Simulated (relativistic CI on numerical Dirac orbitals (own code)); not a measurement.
Radial Dirac CI calculation of Es II.

Command:

```sh
python run_levels.py task.json out
```

Input:

```
atom Es  Z=99  charge=1  electrons=98
nucleus A=252  rms_radius_fm=5.8505
hamiltonian dirac-coulomb  breit=on  qed=on  c_scale=1
orbitals kli  potential=per-configuration
slater_scale 0.6
correlation none
mixing on
grid step=0.0125 r_max=161.8
scf mixing=0.7 start=green max_iterations=150 tolerance=2e-08 node_fill=0.05
configurations
  [Rn] 5f11 7s
  [Rn] 5f10 7s2
end
```

Output:

```
SCF 1: [Rn] 5f11 7s
 iter      energy (Ha)   residual   last orbital (Ha)
    1    -33912.876571   2.55e+00     -0.72044
    2    -33894.631497   4.15e+00     -0.37604
    3    -33951.684932   6.17e-01     -0.98417
    4    -33951.991450   6.65e-01     -0.78122
    5    -33952.436070   3.39e-01     -0.64305
    6    -33952.443975   3.22e-01     -0.62867
    7    -33952.505394   4.20e-02     -0.45106
    8    -33952.505611   5.40e-02     -0.45783
    9    -33952.505471   2.15e-02     -0.43076
   10    -33952.504083   3.51e-03     -0.42304
   11    -33952.503702   2.60e-05     -0.42187
   12    -33952.503696   6.00e-06     -0.42187
   13    -33952.503697   3.23e-06     -0.42187
   14    -33952.503697   4.68e-07     -0.42187
   15    -33952.503697   1.10e-08     -0.42187
SCF 2: [Rn] 5f10 7s2
 iter      energy (Ha)   residual   last orbital (Ha)
    1    -33915.912547   2.49e+00     -0.72044
    2    -33901.240125   3.68e+00     -0.39739
    3    -33951.677913   6.00e-01     -0.98163
    4    -33952.009866   6.00e-01     -0.79039
    5    -33952.367167   3.17e-01     -0.65873
    6    -33952.372966   3.07e-01     -0.65055
    7    -33952.438916   2.50e-02     -0.47899
    8    -33952.433215   3.14e-02     -0.44860
    9    -33952.437334   5.39e-04     -0.46214
   10    -33952.437318   8.24e-04     -0.46289
   11    -33952.437228   3.74e-05     -0.46255
   12    -33952.437231   3.74e-06     -0.46256
   13    -33952.437232   7.72e-07     -0.46257
   14    -33952.437232   4.02e-08     -0.46257
   15    -33952.437232   3.91e-10     -0.46257
orbital energies (Ha): 5d3/2 -5.4046  5d5/2 -4.9217  6s -2.4436  6p1/2 -1.6184  6p3/2 -1.1104  5f5/2 -0.5246  5f7/2 -0.4603  7s -0.4219
configuration averages (Ha): Dirac-Coulomb, Breit, QED
  5f11 7s                     -33952.503697   49.320793   35.248103
  5f10 7s2                    -33952.437232   49.325033   35.249995
levels: no., configuration, term, J, E (cm-1), weight
   1 5f11 7s                5I*  8                0.0  0.87
   2 5f11 7s                3I*  7              938.6  0.65
   3 5f10 7s2               5I   8             4026.8  0.67
   4 5f11 7s                3G*  5             6048.3  0.43
   5 5f11 7s                3F*  4             6526.5  0.27
   6 5f11 7s                3H*  6             7717.1  0.54
   7 5f11 7s                1H*  5             8195.7  0.29
   8 5f11 7s                3P*  2             9680.1  0.37
   9 5f11 7s                3D*  1             9983.9  0.35
  10 5f11 7s                5I*  7            11226.7  0.74
  11 5f11 7s                3I*  6            11664.4  0.51
  12 5f10 7s2               3G   5            11985.9  0.45
  13 5f10 7s2               3D   2            13445.5  0.29
  14 5f10 7s2               5I   7            15209.4  0.84
lowest total energy -33868.063122 Ha
end: converged
```

Against the reference input this run has: Slater scale 0.6, SCF mixing 0.7. The reference run ends at -33868.104956 Ha with Breit and QED terms.

With so few configurations and no correlation, terms lie too far apart (by 10 to 50 % or more near neutrality), their order can be wrong, and levels of other configurations are missing. Terms and fine structure of an open d or f shell near neutrality can be off by tens of per cent either way. Levels that differ in their count of f electrons can be misplaced by tens of thousands of cm⁻¹.

Run time about 0.35 s of CPU on one thread of Neoverse-V2 (shared host).
